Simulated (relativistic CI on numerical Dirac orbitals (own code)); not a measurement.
## Slater and spin-orbit integrals, Db16+

Calculated at this level of theory: Dirac-Coulomb-Breit CI, KLI orbitals optimised for each configuration, model QED, unscaled Slater integrals (own radial code, finite nucleus).

Slater integrals F^k, G^k are unscaled and averaged over j, outside the closed core [Xe] 4f14 5d10; ζ comes from projecting the Hamiltonian with its Breit term on Σ l·s of the shell.

- 5f⁸6s²6p: F^2(5f,5f) = 134070, F^4(5f,5f) = 90357, F^6(5f,5f) = 67534, ζ(5f) = 9102.6, F^2(5f,6p) = 87223, G^2(5f,6p) = 42125, G^4(5f,6p) = 34571, ζ(6p) = 209300 cm⁻¹; <r>(5f) = 0.7637, <r^2>(5f) = 0.6668, <r>(6p) = 1.125, <r^2>(6p) = 1.406 (bohr units).
- 5f¹⁰6s: F^2(5f,5f) = 132540, F^4(5f,5f) = 89243, F^6(5f,5f) = 66655, ζ(5f) = 8639.5, G^3(5f,6s) = 56730 cm⁻¹; <r>(5f) = 0.7728, <r^2>(5f) = 0.6828, <r>(6s) = 0.996, <r^2>(6s) = 1.099 (bohr units).
- 5f⁸6s²7s: F^2(5f,5f) = 134790, F^4(5f,5f) = 90911, F^6(5f,5f) = 67978, ζ(5f) = 9074.3, G^3(5f,7s) = 10343 cm⁻¹; <r>(5f) = 0.7602, <r^2>(5f) = 0.6603, <r>(7s) = 1.697, <r^2>(7s) = 3.182 (bohr units).

Averages of the first 4 configurations, taken without configuration mixing, which lowers the lowest level and can move excited configurations by several eV; other configurations of the list can lie among them:

```json
{"Configuration": "5f⁸6s²6p", "Parity": "odd", "States": "18018", "Average energy above the lowest level (eV)": "43.4"}
{"Configuration": "5f¹⁰6s", "Parity": "even", "States": "2002", "Average energy above the lowest level (eV)": "63.5"}
{"Configuration": "5f⁸6s²7s", "Parity": "even", "States": "6006", "Average energy above the lowest level (eV)": "144.4"}
{"Configuration": "5f⁸6s²8s", "Parity": "even", "States": "6006", "Average energy above the lowest level (eV)": "216.6"}
```

Run time: the run behind this took 2.3 s on one thread (processor not recorded).
